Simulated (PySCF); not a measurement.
Er(OCH3)3(NH3): from a saddle point downhill

PySCF 2.14.0, RKS PBE0, Er lcecp-1-SVP with ECP57, O def2-SVP, C def2-SVP, H def2-SVP, N def2-SVP; non-relativistic Hamiltonian with scalar-relativistic core potentials where named; density fitting; no spin-orbit coupling. Relaxed within the symmetry of its start, the geometry (Cs) is

```xyz
20

Er   -0.0030    0.0030   -0.0020
O     1.0007    1.4830    0.9985
C     1.7462    2.3658    1.7429
H     2.3710    3.0291    1.1094
H     1.1135    3.0287    2.3690
H     2.4411    1.8494    2.4366
O    -1.4830   -1.0007    0.9985
C    -2.3658   -1.7462    1.7429
H    -3.0291   -2.3710    1.1094
H    -1.8494   -2.4411    2.4366
H    -3.0287   -1.1135    2.3690
O     0.9943   -0.9943   -1.4884
C     1.7431   -1.7431   -2.3648
H     1.5072   -1.5072   -3.4233
H     2.8327   -1.5742   -2.2412
H     1.5742   -2.8327   -2.2412
N    -1.4372    1.4372   -1.4409
H    -2.0464    2.0464   -0.8932
H    -0.8838    2.0428   -2.0486
H    -2.0428    0.8838   -2.0486
```

and its lowest harmonic modes are -61, -60, -49, 47, 52, 52 cm⁻¹ (negative: unstable). It was moved along the lowest mode and relaxed again.

Problem. Where does it end, and how much lower?

Solution. In C1, 0.001 eV lower, after 3 steps:
```xyz
20

Er   -0.0027    0.0029   -0.0024
O     1.0049    1.4809    0.9972
C     1.7465    2.3627    1.7463
H     2.1827    3.1757    1.1292
H     1.1454    2.8538    2.5395
H     2.5978    1.8684    2.2578
O    -1.4848   -0.9964    0.9993
C    -2.3680   -1.7451    1.7396
H    -2.8598   -2.5370    1.1373
H    -1.8748   -2.2582    2.5906
H    -3.1803   -1.1275    2.1761
O     0.9910   -0.9976   -1.4886
C     1.7398   -1.7459   -2.3648
H     1.4929   -1.5214   -3.4232
H     2.8288   -1.5651   -2.2519
H     1.5830   -2.8361   -2.2309
N    -1.4336    1.4402   -1.4408
H    -2.0470    2.0451   -0.8930
H    -0.8791    2.0503   -2.0429
H    -2.0349    0.8883   -2.0541
```

Problem. How do the contacts change?

Solution. 
```json
{"contact": "Er1–O2 (OCH3)", "saddle (Å)": "2.049", "end (Å)": "2.049"}
{"contact": "Er1–O7 (OCH3)", "saddle (Å)": "2.049", "end (Å)": "2.049"}
{"contact": "Er1–O12 (OCH3)", "saddle (Å)": "2.049", "end (Å)": "2.049"}
{"contact": "Er1–N17 (NH3)", "saddle (Å)": "2.487", "end (Å)": "2.486"}
```


No frequency check is given for the end, and other unstable modes may remain.

An lcecp potential fixes the number of 4f electrons, so in runs with it no electron can move into or out of that shell.

State: singlet in the valence, with the 4f electrons in the core potential.

Time and hardware: 3 timed runs behind this (inputs of 20 atoms) took 44 s to 13 min of wall time each, on 4 threads of Arm Neoverse V1. The hosts were shared, so the times are rough.
